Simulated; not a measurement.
K4+, configuration [Ne] 3s2 3p1 4p2 (not the ground configuration).

Method: Dirac Kohn-Sham, PBE, spin-unpolarised, spherical densities, finite nucleus; open shells fill j = l - 1/2 first; Fermi nuclear charge, rms radius 3.4349 fm; computed with a radial shooting solver on a logarithmic mesh with Libxc functionals.

Energy parts (hartree):
total: -593.21644
kinetic: 597.55580
electron-nucleus: -1370.18207
Hartree: 210.19152
exchange-correlation: -30.78168

Orbitals (lengths in bohr, moments of r in powers of bohr; <r^-3> diverges for s and p1/2; r(90%) holds 90 % of the orbital's charge):
| orbital | occ. | eigenvalue (hartree) | <r^-3> | <r> | r(90%) | <1/r> |
|---|---|---|---|---|---|---|
| 1s1/2 | 2 | -132.7767 | - | 0.08103 | 0.145 | 18.72 |
| 2s1/2 | 2 | -16.14884 | - | 0.3857 | 0.601 | 3.824 |
| 2p1/2 | 2 | -13.55024 | - | 0.3464 | 0.572 | 3.747 |
| 2p3/2 | 4 | -13.44252 | 154.7 | 0.3488 | 0.576 | 3.711 |
| 3s1/2 | 2 | -3.83312 | - | 1.123 | 1.65 | 1.254 |
| 3p1/2 | 1 | -3.15656 | - | 1.170 | 1.75 | 1.171 |
| 3p3/2 | 0 | -3.14125 | 22.06 | 1.175 | 1.76 | 1.164 |
| 3d3/2 | 0 | -2.15251 | 2.038 | 1.239 | 1.95 | 0.9816 |
| 3d5/2 | 0 | -2.15096 | 2.026 | 1.240 | 1.95 | 0.9806 |
| 4s1/2 | 0 | -1.44374 | - | 2.521 | 3.57 | 0.5441 |
| 4p1/2 | 2 | -1.23749 | - | 2.704 | 3.85 | 0.5062 |
| 4p3/2 | 0 | -1.23375 | 5.399 | 2.712 | 3.86 | 0.5044 |

The highest occupied level is 4p1/2 at -33.674 eV. The configuration is held as typed, so some empty levels lie below it. Summed over all electrons, <r^2> = 22.18 bohr^2, which gives a Langevin (diamagnetic) susceptibility term of -17.6 x 10^-6 cm^3/mol. The density falls to 0.001 e/bohr^3 at r = 4.15 bohr.

Time and hardware: the run behind this took 0.07 s (wall time) on one thread of Arm Neoverse V2. The host was shared, so the time is rough.
